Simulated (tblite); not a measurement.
C6H11BClN.
Numbering: `[CH3:1][C:2]#[N+:3][BH2-:4][C@@H:5]1[CH2:6][CH2:7][C@@H:8]1[Cl:9]` (hydrogens: H10, H11, H12 on C1; H13, H14 on B4; H15 on C5; H16, H17 on C6; H18, H19 on C7; H20 on C8)
Bond orders are those of one Lewis drawing.

Computed with GFN2-xTB (tblite), gas phase: L-BFGS steps from a force-field or distance-geometry start until the largest atomic force falls under 0.01 eV/Å.

Step 162: E = -738.1362 eV
```
atom  x, y, z in Å  |  force x, y, z in eV/Å
C1      3.8379   -0.1510   -0.0022    0.005  -0.004   0.007
C2      2.4882   -0.3903   -0.4102   -0.012  -0.010   0.001
N3      1.4067   -0.5941   -0.7427    0.024   0.008   0.008
B4      0.0117   -0.7614   -1.1688   -0.017   0.001  -0.010
C5     -0.7913    0.4899   -0.4675   -0.006   0.015  -0.006
C6     -1.0116    0.3961    1.0587   -0.007   0.004   0.006
C7     -2.5073    0.1396    0.8205   -0.003   0.000   0.004
C8     -2.3182    0.5218   -0.6474   -0.011   0.010   0.004
Cl9    -3.0489   -0.5997   -1.8156    0.022   0.024   0.002
H10     4.2988   -1.0886    0.3087    0.014  -0.002   0.006
H11     3.8494    0.5485    0.8341    0.003  -0.002   0.001
H12     4.4082    0.2714   -0.8300   -0.011  -0.005   0.001
H13     0.0403   -0.6634   -2.3555   -0.023  -0.036  -0.015
H14    -0.3381   -1.8287   -0.7794    0.023   0.002  -0.001
H15    -0.3358    1.4355   -0.7748    0.000   0.009  -0.004
H16    -0.4823   -0.4090    1.5669    0.009   0.030  -0.024
H17    -0.8168    1.3351    1.5794   -0.021  -0.046   0.013
H18    -3.2045    0.7598    1.3845    0.008  -0.040  -0.027
H19    -2.7824   -0.9078    0.9361    0.024   0.056   0.022
H20    -2.7091    1.5073   -0.9078   -0.021  -0.014   0.011
```

Step 163: E = -738.1376 eV
```
atom  x, y, z in Å  |  force x, y, z in eV/Å
C1      3.8353   -0.1549   -0.0005    0.004  -0.003   0.007
C2      2.4855   -0.3938   -0.4088   -0.008  -0.008   0.002
N3      1.4034   -0.5968   -0.7402    0.018   0.010   0.003
B4      0.0078   -0.7623   -1.1655   -0.018  -0.001  -0.010
C5     -0.7911    0.4959   -0.4715   -0.007   0.016  -0.004
C6     -1.0084    0.4068    1.0553   -0.010   0.002   0.006
C7     -2.5005    0.1284    0.8182   -0.001  -0.003   0.007
C8     -2.3187    0.5259   -0.6462   -0.007   0.012   0.006
Cl9    -3.0507   -0.5822   -1.8257    0.017   0.017   0.000
H10     4.2963   -1.0927    0.3097    0.013   0.000   0.007
H11     3.8458    0.5441    0.8363    0.005  -0.003   0.003
H12     4.4062    0.2686   -0.8274   -0.014  -0.006   0.000
H13     0.0359   -0.6737   -2.3525   -0.020  -0.034  -0.016
H14    -0.3451   -1.8255   -0.7680    0.022  -0.002  -0.001
H15    -0.3340    1.4384   -0.7852   -0.001   0.014  -0.003
H16    -0.4663   -0.3863    1.5691    0.004   0.029  -0.027
H17    -0.8282    1.3521    1.5694   -0.022  -0.042   0.015
H18    -3.2079    0.7303    1.3894    0.010  -0.039  -0.028
H19    -2.7565   -0.9249    0.9229    0.025   0.054   0.026
H20    -2.7139    1.5135   -0.8920   -0.009  -0.013   0.008
```

Step 164: E = -738.1388 eV
```
atom  x, y, z in Å  |  force x, y, z in eV/Å
C1      3.8281   -0.1720    0.0039   -0.009  -0.001   0.007
C2      2.4763   -0.4050   -0.4031   -0.023  -0.016  -0.005
N3      1.3915   -0.6034   -0.7290    0.037   0.021  -0.008
B4     -0.0075   -0.7646   -1.1481   -0.016  -0.011  -0.014
C5     -0.7913    0.5206   -0.4855   -0.017   0.022   0.003
C6     -0.9996    0.4499    1.0429   -0.029   0.008   0.080
C7     -2.4755    0.0819    0.8076    0.004  -0.017   0.032
C8     -2.3205    0.5425   -0.6423   -0.025   0.002   0.025
Cl9    -3.0557   -0.5100   -1.8710    0.017   0.023   0.033
H10     4.2879   -1.1119    0.3106    0.001   0.010   0.006
H11     3.8394    0.5251    0.8424    0.012  -0.011   0.006
H12     4.4004    0.2537   -0.8210   -0.022  -0.009  -0.004
H13     0.0151   -0.7172   -2.3378   -0.005  -0.021   0.001
H14    -0.3691   -1.8112   -0.7152    0.017  -0.006  -0.007
H15    -0.3276    1.4512   -0.8243   -0.012   0.023   0.005
H16    -0.4049   -0.2934    1.5804   -0.081   0.096  -0.085
H17    -0.8818    1.4221    1.5319   -0.039  -0.137  -0.021
H18    -3.2239    0.6083    1.4067    0.097  -0.082  -0.093
H19    -2.6543   -0.9939    0.8672    0.048   0.156   0.033
H20    -2.7322    1.5382   -0.8293    0.043  -0.052   0.007
```

**Question.** Estimate the geometry and energy of step 165. (The exact step hangs on the optimiser's Hessian estimate; all steps are aligned on step 164, rigid shifts and turns removed.)

**Answer.** E = -738.1403 eV, largest force 0.045 eV/Å
```
atom  x, y, z in Å  |  force x, y, z in eV/Å
C1      3.8307   -0.1663    0.0038   -0.003  -0.001   0.006
C2      2.4801   -0.4007   -0.4056    0.002  -0.007   0.003
N3      1.3966   -0.5987   -0.7346    0.006   0.014  -0.014
B4     -0.0011   -0.7614   -1.1570   -0.013  -0.004  -0.007
C5     -0.7922    0.5121   -0.4816   -0.007   0.018   0.000
C6     -1.0022    0.4325    1.0465   -0.017   0.001   0.002
C7     -2.4839    0.1018    0.8123    0.005  -0.003   0.011
C8     -2.3212    0.5347   -0.6436    0.008   0.008   0.009
Cl9    -3.0537   -0.5430   -1.8481    0.001  -0.006  -0.012
H10     4.2903   -1.1055    0.3123    0.006   0.003   0.005
H11     3.8406    0.5309    0.8418    0.010  -0.004   0.007
H12     4.4037    0.2588   -0.8210   -0.019  -0.009  -0.002
H13     0.0232   -0.6981   -2.3453   -0.008  -0.023  -0.016
H14    -0.3579   -1.8149   -0.7385    0.013  -0.013   0.000
H15    -0.3327    1.4482   -0.8099   -0.007   0.026  -0.002
H16    -0.4292   -0.3309    1.5713   -0.006   0.016  -0.028
H17    -0.8584    1.3906    1.5471   -0.020  -0.018   0.022
H18    -3.2139    0.6587    1.3992    0.005  -0.020  -0.018
H19    -2.6943   -0.9628    0.8924    0.023   0.022   0.032
H20    -2.7297    1.5249   -0.8547    0.020   0.001   0.000
```

The energy changes by -0.0015 eV. The first-order estimate −F·Δx gives -0.0040 eV and the mean of the old and new forces, exact on a quadratic surface, -0.0017 eV. The step makes an angle of 85° with the force vector and moves no atom by more than 0.057 Å.

What follows is the cost of the whole relaxation. Hardware: an Arm Neoverse N1 with one thread, no GPU, on a shared host. Cost: 2.6 s of wall time.
